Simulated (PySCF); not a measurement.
# Ionisation energy of Pa⁸⁰⁺ by level of theory

Pa⁸⁰⁺ [Ne] 3s1 [3s1/2^1, M_J = 1/2] → Pa⁸¹⁺ [Ne], as a difference of total energies. All numbers are calculated (PySCF 2.14, the two-component X2C-1e Hamiltonian, in an even-tempered Gaussian basis (17 s from 33 bohr⁻², ratio 2.4; 14 p from 43 bohr⁻², ratio 2.4; 4 d from 140 bohr⁻², ratio 2.6; 4 f from 200 bohr⁻², ratio 2.6)). Correlated levels: 1s2 frozen; the 44 highest virtual spinors dropped. "Screened" scales the spin-orbit matrix elements by Boettger's factors to mimic the two-electron term; Breit and QED terms are absent.

```json
{"method": "GHF (spin-free)", "ionisation energy (eV)": "11852.8"}
{"method": "GMP2 (spin-free)", "ionisation energy (eV)": "11853.7"}
{"method": "GHF (screened spin-orbit)", "ionisation energy (eV)": "11850.4"}
{"method": "GMP2 (screened spin-orbit)", "ionisation energy (eV)": "11851.3"}
```

Breit and QED terms and the two-electron picture change are absent.

For comparison: 11840 ± 150 eV (theoretical estimate listed by NIST; NIST Atomic Spectra Database, ionization energies).
